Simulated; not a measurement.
`[OH][Al]([Br])[O][SiH3]` + `[SiH3]C1=CN1` → `[SiH3]C1=CN1[SiH3]` + `[OH][Al]([OH])[Br]`  (ligand exchange at the Si–O bond)

Computed with an electronic-structure code on PBE0-D4/def2-TZVP structures; ΔE is electronic, products minus reactants. CCSD(T)/CBS adds triple-zeta CCSD(T) − MP2 to the extrapolated MP2 energy (def2 sets, frozen cores). Functionals use def2-TZVPP. B3LYP here is the variant with VWN-RPA as its local correlation; programs differ in this. For Br outer-core shells are correlated without core-valence functions, which leaves a few kJ/mol of doubt a bond. Scalar relativity is left out up to krypton. One conformer a species, not always the lowest.

CCSD(T)/CBS gives +0.85 eV.

Question: Another level gave +0.81 eV. Which?
A. r2SCAN-D4/def2-TZVPP
B. PBE-D4/def2-TZVPP
C. CCSD/def2-TZVPP
D. B3LYP/def2-TZVPP

Answer: A. r2SCAN-D4 0.81, B3LYP 0.86, PBE-D4 0.70, CCSD/def2-TZVPP 0.92 eV.

Largest T1 diagnostic among the species: 0.014.

From PBE to PBE0 (25 % exact exchange), in def2-TZVPP and without D4, ΔE moves by +0.08 eV. The D4 term adds −0.05 eV with B3LYP and −0.03 eV with PBE0; it sums over pairs of atoms, weighted by their polarisabilities, and B3LYP, whose exchange is more repulsive, gets the larger term.

CCSD(T)/CBS has its own doubt, a few kJ/mol and more with outer-core shells, so smaller differences from it don't rank the levels.

Wall times of runs on species here (6 to 12 atoms): PBE-D4/def2-TZVPP single point (4 runs), 1.7 to 3 s each; PBE0-D4/def2-TZVP vibrational analysis (3 runs), 88 s to 2.1 min each. They ran on 2 to 4 threads of Arm Neoverse V1 or Arm Neoverse V2 (where recorded). Some hosts were shared with other jobs. The program was a development build.
